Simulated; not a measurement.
Mt, 109 electrons, occupied as [Rn] 5f14 6d7 7s2 (a chosen configuration; the ground configuration is not known). Method: scalar-relativistic Kohn-Sham, SCAN, spin-polarised, spherical densities, finite nucleus; open shells are filled with parallel spins first (spin-orbit coupling, left out, can overturn this in heavy ions); meta-GGA in the generalised Kohn-Sham scheme; Fermi nuclear charge, rms radius 6.02 fm (estimated from 0.836 A^(1/3) + 0.57 fm); computed with a radial shooting solver on a logarithmic mesh with Libxc functionals.

Radial electron density D(r) = 4 pi r^2 rho(r):

r (bohr),D(r) (e/bohr),spin D(r)
0.000542,29.68,-0.000118
0.0007405,42.03,-0.000164
0.001012,58.29,-0.000222
0.001382,78.79,-0.000289
0.001888,103.0,-0.000356
0.002579,129.0,-0.000405
0.003524,152.5,-0.000402
0.004814,167.3,-0.000304
0.006577,168.0,-0.0000765
0.008985,155.3,0.000296
0.01227,143.2,0.000875
0.01677,154.5,0.00225
0.02291,194.9,0.00699
0.03155,226.3,0.0223
0.0431,204.5,0.0556
0.05888,179.0,0.0960
0.08044,212.9,0.0858
0.1099,211.4,0.00182
0.1501,153.6,0.0275
0.2051,170.1,0.173
0.2802,139.7,0.0361
0.3828,71.96,0.125
0.523,70.13,0.370
0.7145,50.24,-0.0658
0.9761,26.96,0.595
1.344,14.37,1.83
1.836,7.002,1.70
2.509,3.157,0.852
3.427,1.077,0.246
4.682,0.2024,0.0336
6.397,0.01695,0.00167
8.739,0.0005247,0.00000754

D(r) has 5 maxima, at r = 0.00569, 0.0326, 0.0944, 0.222, 0.515 bohr, and minima at 0.0129, 0.0579, 0.161, 0.428 bohr, inside which lie 1.78, 10.60, 30.31, 62.85 electrons.

The calculation behind this needed 0.4 s (wall time) on one thread (processor not recorded).
